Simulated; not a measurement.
Reaction (formal exchange of groups at the Si–B bond): `S[SiH2]BCCl` + `[SnH4]` → `S[SiH2][SnH3]` + `BCCl`

Isolated molecules relaxed with PBE0-D4/def2-TZVP; ΔE leaves out vibrations. CCSD(T)/CBS is the MP2 limit (def2-TZVPP, def2-QZVPP) plus CCSD(T) − MP2 in def2-TZVPP, frozen cores. Functionals use def2-TZVPP. B3LYP here is the variant with VWN-RPA as its local correlation; programs differ in this. Elements past krypton have def2 core potentials. For Sn outer-core shells are correlated without core-valence functions, which leaves a few kJ/mol of doubt a bond. Each species was taken in one conformer, which may not be the lowest. Close contacts that the SMILES don't draw, and that count in the energies: Cl···B 2.14 Å in `S[SiH2]BCCl`.

(1) Is it downhill or uphill in electronic energy at CCSD(T)/CBS, and by how much? (An estimate is asked.)

(2) What do these levels give: B3LYP-D4, ωB97M-V, MP2/def2-TZVPP, CCSD(T)/def2-TZVPP, MP2/def2-QZVPP, HF/CBS(def2)? (An estimate is asked.)

Largest T1 diagnostic among the species: 0.013.

Answers

(1) The calculation gave: Downhill: ΔE = -26.6 kJ/mol.

(2) The calculation gave: B3LYP-D4 -27.0, ωB97M-V -21.2, MP2/def2-TZVPP -19.3, CCSD(T)/def2-TZVPP -18.7, MP2/def2-QZVPP -24.3, HF/CBS(def2) -55.1 kJ/mol.

From PBE to PBE0 (25 % exact exchange), in def2-TZVPP and without D4, ΔE moves by −4.4 kJ/mol. In def2-TZVPP, CCSD(T) changes the Hartree–Fock value by +35.1 kJ/mol (the triples alone add +7.0 kJ/mol) and MP2 changes it by +34.4 kJ/mol. The D4 term adds +7.9 kJ/mol with B3LYP and +4.3 kJ/mol with PBE0; it sums over pairs of atoms, weighted by their polarisabilities, and B3LYP, whose exchange is more repulsive, gets the larger term.

Wall times of runs on species here (5 to 11 atoms): PBE0-D4/def2-TZVPP single point (4 runs), 0.6 to 4.4 s each on 2 to 4 threads; B97M-V/def2-TZVPP single point (3 runs), 2.1 to 15 s each on 2 threads; MP2/def2-QZVPP single point (3 runs), 8.5 to 30 s each on 2 to 4 threads; CCSD(T)/def2-TZVPP single point (4 runs), 4.3 s to 3.3 min each on 2 to 4 threads. They ran on AMD EPYC 7R13 or Arm Neoverse V1. The hosts were shared, and the program was a development build.
